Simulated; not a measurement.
Q: Isoelectronic series with 20 electrons, all held in the configuration [Ar] 3d2, which need not be the ground one along the series. All-electron calculation, Dirac Kohn-Sham, PBE, spin-unpolarised, spherical densities, finite nucleus; open shells fill j = l - 1/2 first; Fermi nuclear charge, rms radius of each element as measured or else 0.836 A^(1/3) + 0.57 fm. Program: a radial shooting solver on a logarithmic mesh with Libxc functionals. Total energies (hartree) and orbital eigenvalues (hartree) (* marks an orbital that is empty in some or all of the ions):

| ion | E (hartree) | 3d5/2* | 3d3/2 | 3p3/2 |
|---|---|---|---|---|
| Nd40+ | -8336.2674 | -106.1397 | -107.2163 | -115.0310 |
| Eu43+ | -9295.3670 | -121.3438 | -122.7057 | -131.0487 |
| Dy46+ | -10314.8755 | -137.5536 | -139.2544 | -148.1310 |
| Tm49+ | -11396.7693 | -154.7702 | -156.8700 | -166.2863 |
| Hf52+ | -12543.1181 | -172.9951 | -175.5610 | -185.5234 |
| Re55+ | -13756.4633 | -192.2298 | -195.3364 | -205.8516 |
| Tl61+ | -16395.1168 | -233.7354 | -238.1789 | -249.8219 |
| Po64+ | -17826.8567 | -256.0100 | -261.2670 | -273.4857 |
| Fr67+ | -19338.4433 | -279.3016 | -285.4812 | -298.2839 |
| Th70+ | -20934.4652 | -303.6121 | -310.8334 | -324.2289 |
| Np73+ | -22620.4700 | -328.9433 | -337.3358 | -351.3330 |
| Cm76+ | -24401.2262 | -355.2977 | -365.0020 | -379.6102 |
| Es79+ | -26284.0831 | -382.6769 | -393.8453 | -409.0740 |
| No82+ | -28276.4478 | -411.0831 | -423.8800 | -439.7389 |
| Db85+ | -30387.2053 | -440.5182 | -455.1210 | -471.6199 |

Estimate the row of Pt58+.

A: E (hartree) -15039.4356; 3d5/2* -212.4760; 3d3/2 -216.2056; 3p3/2 -227.2809.

Time and hardware: 16 timed runs behind this needed 0.06 s of wall time each, on one thread (processor not recorded).
